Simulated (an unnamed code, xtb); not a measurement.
## Two structures of C2H4AlO−

Structure a: a singlet given by its coordinates. Structure b: a singlet given by its coordinates. Both are isolated ions in the gas phase, relaxed with PBE0-D3(BJ)/def2-SVPD.

a (Å):

```xyz
8

C    -0.0660    0.5631   -1.2920
C    -0.8525    1.5932   -1.3489
Al    0.6417   -0.1258    0.5000
O    -1.5653    2.5367   -1.3280
H     0.2190    0.0602   -2.2187
H     2.2781   -0.0633    0.4480
H     0.1501   -1.6798    0.6665
H     0.0346    0.8323    1.6744
```

Close contacts (Å): C1–C2 1.30, C1–Al3 2.05, C2–O4 1.18, C1–H5 1.09, Al3–H6 1.64, Al3–H7 1.64, Al3–H8 1.63.

b (Å):

```xyz
8

C    -0.5209   -0.1239    0.4147
C    -0.6509   -1.3568   -0.1391
Al    0.3219   -0.5224   -1.6486
O     0.1192    0.8084   -0.3205
H    -1.1554   -2.1707    0.3871
H    -0.8801    0.2147    1.4080
H    -0.4451   -0.1503   -3.0408
H     1.8848   -0.8874   -1.9466
```

Close contacts (Å): C1–C2 1.36, C1–O4 1.35, C2–Al3 1.98, Al3–O4 1.89, C1–H6 1.11, C2–H5 1.09, Al3–H7 1.63, Al3–H8 1.63.

Q: Which of the two would you expect CCSD(T)/def2-SVPD + ΔMP2/def2-TZVPPD electronic energies to favour?

A: Structure b; the calculation gives E(b) − E(a) = −50.2 kJ/mol.

Level by level:

| level | geometry | E(b) − E(a) (kJ/mol) | departure from the last row (kJ/mol) | job, with rough time for the two |
| --- | --- | --- | --- | --- |
| PBE0-D3(BJ)/def2-SVPD | PBE0-D3(BJ)/def2-SVPD | −46.8 | +3.4 | optimisation, 2.7 min |
| HF/def2-SVPD | PBE0-D3(BJ)/def2-SVPD | −31.8 | +18.4 | part of the CCSD(T) run |
| MP2/def2-SVPD | PBE0-D3(BJ)/def2-SVPD | −45.2 | +5.0 | part of the CCSD(T) run |
| CCSD(T)/def2-SVPD | PBE0-D3(BJ)/def2-SVPD | −42.6 | +7.6 | single point |
| CCSD(T)/def2-SVPD + ΔMP2/def2-TZVPPD | PBE0-D3(BJ)/def2-SVPD | −50.2 |  | single point, 53 s |

The levels shown agree on the order. The largest departure from CCSD(T)/def2-SVPD + ΔMP2/def2-TZVPPD is that of HF/def2-SVPD, 18.4 kJ/mol. Levels run at GFN2-xTB geometries aren't shown. The last row adds to CCSD(T) the change of the MP2 difference between the two basis sets, here −7.6 kJ/mol.

With harmonic frequencies from PBE0-D3(BJ)/def2-SVPD (ideal gas, rigid rotor, one conformer each, 298.15 K, 1 atm): the zero-point term adds +14.9 kJ/mol; ΔH is −38.6 and ΔG −29.6 kJ/mol.

The correlated steps freeze 8 core orbitals. Codes used: unnamed code; the last row on 2 threads of Intel(R) Xeon(R) Processor @ 2.50GHz (Skylake/Cascade Lake) on a shared host.
